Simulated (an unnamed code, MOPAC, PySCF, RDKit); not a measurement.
Noncovalent pair: PH3 (SMILES P) (first 4 atoms) with HI (SMILES I); geometry from B3LYP-D3(BJ)/def2-TZVP, rigid monomers moved along the line of their centres of mass till P1···H6 is 2.97 Å.
(charge 0, multiplicity 1):
```xyz
6

P     -0.4959    -0.5533     0.4139
H     -1.8481    -0.6696     0.0101
H     -0.1615     0.3996    -0.5789
H     -0.0545    -1.6663    -0.3421
I      0.6472     0.0208     4.8308
H      0.2464    -0.1836     3.2634
```

Counterpoise-corrected where a basis set is named; no monomer relaxation. Rows marked so take none. RDKit's UFF carries no charges.

Correlated levels freeze the cores. Filled d and f shells under p-block atoms count as core. CBS(a, b) extrapolates the correlation energy as X⁻³ and adds the Hartree–Fock energy of set b. Rows in STO-3G carry no dispersion term and start afresh at each structure; the Pople sets are all-electron and without relativity. The state reached by PM6 isn't checked.

The values were computed with the unnamed code with Gaussian orbitals; MOPAC for PM6 (differences of heats of formation); PySCF for STO-3G rows, the dispersion terms; RDKit for the force fields.  In def2 rows elements past Kr take small-core potentials, without spin–orbit coupling.

```tsv
level	interaction energy (kcal/mol)
UFF	-0.24
PM6	-1.80
HF/STO-3G (no counterpoise)	-1.30
PBE/def2-TZVPPD	-2.06
PBE-D3(BJ)/def2-TZVPPD	-2.70
r2SCAN-D3(BJ)/def2-TZVPPD	-2.10
SCS-MP2/def2-QZVPPD	-1.70
CCSD/def2-TZVPPD	(withheld)
MP2/CBS(def2-TZVPPD, def2-QZVPPD) + ΔCCSD(T)/def2-TZVPPD	(withheld)
```

Problem. Some entries are withheld; supply them.

Solution. 
- CCSD/def2-TZVPPD, interaction energy (kcal/mol): -1.43
- MP2/CBS(def2-TZVPPD, def2-QZVPPD) + ΔCCSD(T)/def2-TZVPPD, interaction energy (kcal/mol): -1.96
